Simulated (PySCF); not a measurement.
C₄H₅O₃ (SMILES C[C]1COC(=O)O1), doublet, geometry from GFN2-xTB.

PySCF was given this input:
```python
from pyscf import gto, scf, dft

mol = gto.Mole()
mol.atom = '''
    C    -2.343438    0.719451   -0.089278
    C    -1.016772    0.131084    0.168713
    C    -0.561702   -1.271335   -0.077613
    O     0.847396   -1.143369   -0.124755
    C     1.201217    0.150495    0.024826
    O     2.316758    0.557490    0.023362
    O     0.103199    0.919185    0.177826
    H    -2.388729    1.714259    0.346304
    H    -3.119451    0.093486    0.346234
    H    -2.548062    0.811784   -1.162745
    H    -0.831970   -1.970450    0.727661
    H    -0.926440   -1.693699   -1.028799
'''
mol.basis = 'cc-pvdz'
mol.charge = 0
mol.spin = 1
mol.verbose = 4
mol.build()

mf = dft.UKS(mol)
mf.xc = 'pbe'
mf.grids.atom_grid = (99, 590)
mf.grids.prune = None
mf.kernel()
```

### Question
Give the total energy at the level PBE/cc-pVDZ (PySCF).

### Answer
-380.6595 Eh

### Question
What is the computed Mulliken (on the basis functions themselves) charges in atom order (PBE/cc-pVDZ)?

### Answer
C1 0.01, C2 -0.15, C3 0.17, O4 -0.20, C5 0.23, O6 -0.18, O7 -0.13, H8 0.06, H9 0.05, H10 0.05, H11 0.06, H12 0.04

These values belong to the state on which the SCF converged, which isn't shown to be the lowest.
